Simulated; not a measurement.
The numbers below are computed, except where a source is named.
Minus the highest occupied eigenvalue as an estimate of the ionisation energy, Pa80+ to Pa90+. The LB94 potential has the -1/r tail that LDA and GGA lack but no energy functional. Code: a radial shooting solver on a logarithmic mesh with Libxc functionals. Model: scalar-relativistic Kohn-Sham, LB94 model potential, spin-polarised, spherical densities, finite nucleus; open shells are filled with parallel spins first (spin-orbit coupling, left out, can overturn this in heavy ions); Fermi nuclear charge, rms radius 5.6995 fm.

[
 {"species": "Pa80+", "configuration": "[Ne] 3s1", "HOMO": "3s up", "-e(HOMO) (eV)": "11895.8", "<r> (bohr)": "0.139", "IE, NIST (eV)": "11840", "kind": "theory"},
 {"species": "Pa81+", "configuration": "[Ne]", "HOMO": "2p", "-e(HOMO) (eV)": "25589", "<r> (bohr)": "0.0532", "IE, NIST (eV)": "24660", "kind": "theory"},
 {"species": "Pa82+", "configuration": "[He] 2s2 2p5", "HOMO": "2p down", "-e(HOMO) (eV)": "26021", "<r> (bohr)": "0.0529", "IE, NIST (eV)": "25080", "kind": "theory"},
 {"species": "Pa83+", "configuration": "[He] 2s2 2p4", "HOMO": "2p down", "-e(HOMO) (eV)": "26451", "<r> (bohr)": "0.0526", "IE, NIST (eV)": "25540", "kind": "theory"},
 {"species": "Pa84+", "configuration": "[He] 2s2 2p3", "HOMO": "2p up", "-e(HOMO) (eV)": "26984", "<r> (bohr)": "0.0523", "IE, NIST (eV)": "25970", "kind": "theory"},
 {"species": "Pa85+", "configuration": "[He] 2s2 2p2", "HOMO": "2p up", "-e(HOMO) (eV)": "27426", "<r> (bohr)": "0.0520", "IE, NIST (eV)": "30230", "kind": "theory"},
 {"species": "Pa86+", "configuration": "[He] 2s2 2p1", "HOMO": "2p up", "-e(HOMO) (eV)": "27866", "<r> (bohr)": "0.0518", "IE, NIST (eV)": "30800", "kind": "theory"},
 {"species": "Pa87+", "configuration": "[He] 2s2", "HOMO": "2s", "-e(HOMO) (eV)": "31612", "<r> (bohr)": "0.0562", "IE, NIST (eV)": "31520", "kind": "theory"},
 {"species": "Pa88+", "configuration": "[He] 2s1", "HOMO": "2s up", "-e(HOMO) (eV)": "32053", "<r> (bohr)": "0.0560", "IE, NIST (eV)": "31972", "kind": "theory"},
 {"species": "Pa89+", "configuration": "[He]", "HOMO": "1s", "-e(HOMO) (eV)": "126672", "<r> (bohr)": "0.0138", "IE, NIST (eV)": "126305", "kind": "theory"},
 {"species": "Pa90+", "configuration": "1s1", "HOMO": "1s up", "-e(HOMO) (eV)": "128562", "<r> (bohr)": "0.0137", "IE, NIST (eV)": "128507", "kind": "theory"}
]

Reference values: NIST Atomic Spectra Database (exp. = measured, semi-emp. = semi-empirical, theory = theoretical value adopted there). Open shells are spherical and high-spin; term and fine-structure splittings are not resolved. Spin-orbit splitting is averaged out at the scalar-relativistic level.

Timing: 11 timed runs behind this took 0.03 to 0.09 s of wall time each (median 0.07 s), on one thread (processor not recorded).
